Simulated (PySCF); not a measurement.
## `O=C(Cl)/C=C/[SiH3]`, C3H5ClOSi

Molfile (atoms numbered from 1):
```
C3H5ClOSi
     RDKit          3D

 11 10  0  0  0  0  0  0  0  0999 V2000
    3.2104   -0.4301   -0.3118 O   0  0  0  0  0  0  0  0  0  0  0  0
    2.7389    0.4738    0.2953 C   0  0  0  0  0  0  0  0  0  0  0  0
    3.7772    1.7005    1.0720 Cl  0  0  0  0  0  0  0  0  0  0  0  0
    1.2995    0.7476    0.5158 C   0  0  0  0  0  0  0  0  0  0  0  0
    0.3698   -0.0610   -0.0164 C   0  0  0  0  0  0  0  0  0  0  0  0
   -1.4774    0.1846    0.1989 Si  0  0  0  0  0  4  0  0  0  0  0  0
    1.0530    1.6243    1.1206 H   0  0  0  0  0  0  0  0  0  0  0  0
    0.7425   -0.9090   -0.6074 H   0  0  0  0  0  0  0  0  0  0  0  0
   -2.0673   -1.0188    0.8578 H   0  0  0  0  0  0  0  0  0  0  0  0
   -2.1195    0.3577   -1.1383 H   0  0  0  0  0  0  0  0  0  0  0  0
   -1.7090    1.3951    1.0396 H   0  0  0  0  0  0  0  0  0  0  0  0
  1  2  2  0
  2  3  1  0
  2  4  1  0
  4  5  2  0
  5  6  1  0
  4  7  1  0
  5  8  1  0
  6  9  1  0
  6 10  1  0
  6 11  1  0
M  END
```

The calculation used GIAO CAM-B3LYP/pcSseg-1 magnetisability, rotational g tensor and spin-rotation constants, non-relativistic, gas phase (PySCF 2.14.0). Geometry: PBE0-D3(BJ)/def2-SVP.

Task: How diamagnetic is it, and how anisotropic?

Result: Isotropic -988 × 10⁻³⁰ J/T², or -59.5 × 10⁻⁶ cm³/mol; principal values -1145, -998, -820 × 10⁻³⁰ J/T², anisotropy 282 × 10⁻³⁰ J/T² (root of half the summed squared differences of the principal values). The susceptibility is in cgs units.

Task: Split it along the inertial axes a, b, c into diamagnetic and paramagnetic parts about the centre of mass, with the quadrupole moment.

Result: 
```tsv
axis	χ (10⁻⁶ cm³/mol)	diamagnetic (10⁻⁶ cm³/mol)	paramagnetic (10⁻⁶ cm³/mol)	summed x² of all electrons (Å²)	quadrupole Θ (D Å)
a	-59.9	-279.1	219.2	316.5	-0.17
b	-49.6	-1400.7	1351.2	52.1	-1.11
c	-69.0	-1563.6	1494.6	13.7	+1.27
```
Anisotropies 2χaa − χbb − χcc = -1.3 and 2χbb − χaa − χcc = +29.7 × 10⁻⁶ cm³/mol. Θ is traceless in Buckingham's convention.

Task: And the rotational g tensor?

Result: 
```csv
axis,rotational constant (GHz),g,nuclear part,electronic part
a,6.4762,-0.0996,0.5672,-0.6668
b,0.8714,-0.0174,0.5357,-0.5531
c,0.7750,-0.0089,0.5353,-0.5442
```
Asymmetric top; isotopes 12C, 35Cl, 1H, 16O, 28Si; no vibrational averaging.

Run time: the PySCF run behind this (11 atoms in its input) needed 20 s on one thread of Arm Neoverse V1, with a peak memory of 0.76 GiB. The host was shared with other jobs, which can slow a run.
